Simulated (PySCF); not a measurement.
Structure elucidation problem

Molecular formula: C$_{6}$H$_{9}$FOSi. Simulated spectra:

1H NMR (300 MHz, computed): δ 6.06 (d, 1H), 5.15 (s, 2H), 4.93 (m, 2H), 3.27 (d, 1H), 3.03 (m, 2H), 1.88 (br s, 1H).

13C{1H} NMR (computed): δ 169.8 (C), 126.3 (CH), 98.1 (CH), 90.5 (CH2), 84.2 (C), 37.8 (CH2).

Method: NMR shieldings at PBE0/pcSseg-1/GIAO, structure optimised with GFN2-xTB, in PySCF 2.14.0 with density-fitted response routines (no relativistic terms, equivalent nuclei averaged, one computed conformer, gas phase).

Chemical shifts δ = σref − σ; 1H (σref 31.72), 13C (σref 186.93) against TMS, all at this level.

Q: Which candidate is it?
A. C#C/C=C(\CCF)[SiH2]O
B. C[SiH2]c1ccc(CF)o1
C. C=C[C@@H]1C(=C)[C@@H]1O[SiH2]F
D. C=CC1=C(F)[Si@H](OC)C1

A: A. 

1. The formula gives 3 degrees of unsaturation (no ring in the answer).
2. 6 carbon signals for 6 carbons: no two carbons are equivalent.
3. Carbon types of the structure: 2 × C, 2 × CH, 2 × CH2, leaving 3 H on heteroatoms.
4. δC 169.8: fully substituted alkene carbon.
5. δC 126.3: alkene CH; an sp2 carbon of a C=C bond.
6. δC 98.1: terminal alkyne carbon; the triple bond shields along its axis, which puts it between sp3 and sp2 carbons.
7. δC 90.5: sp3 CH2 bonded to F; pulled downfield by the heteroatom.
8. δC 84.2: alkyne carbon; sp carbons lie upfield of alkene carbons because the cylindrical π system leaves one tensor component strongly shielded.

The others: C=CC1=C(F)[Si@H](OC)C1 would give 7 signals for carbon-bound and other non-exchanging H, not 5; C=C[C@@H]1C(=C)[C@@H]1O[SiH2]F would give 9 signals for carbon-bound and other non-exchanging H, not 5; C[SiH2]c1ccc(CF)o1 has carbons computed at 162.0, 159.2, 129.7, 120.7, 79.2, -4.5, with a different DEPT pattern.

The OH or NH signal is concentration- and solvent-dependent in practice; the value given is the gas-phase one. Splittings by 19F in the carbon and heteronuclear signals aren't shown, as no couplings were computed. Shifts are as computed. Against solution values, carbons near 30 ppm lie about +3 ppm off and those near 130 ppm about +5 ppm. Of 1211 compounds with measured shifts, 218 miss one by over three times the rms of a fit or turn the order of signals round; such compounds aren't used in these exercises. Multiplicities follow the n + 1 count of equivalent neighbours, as no J values were calculated; m marks all less simple cases, F and P coupling included.

Cost: 4 timed runs behind this (PBE0/pcSseg-1 NMR shielding; inputs of 18 atoms) needed 35 to 81 s of wall time each, on one thread of Arm Neoverse N1 or Arm Neoverse V1. The hosts were shared with other jobs, which can slow a run.
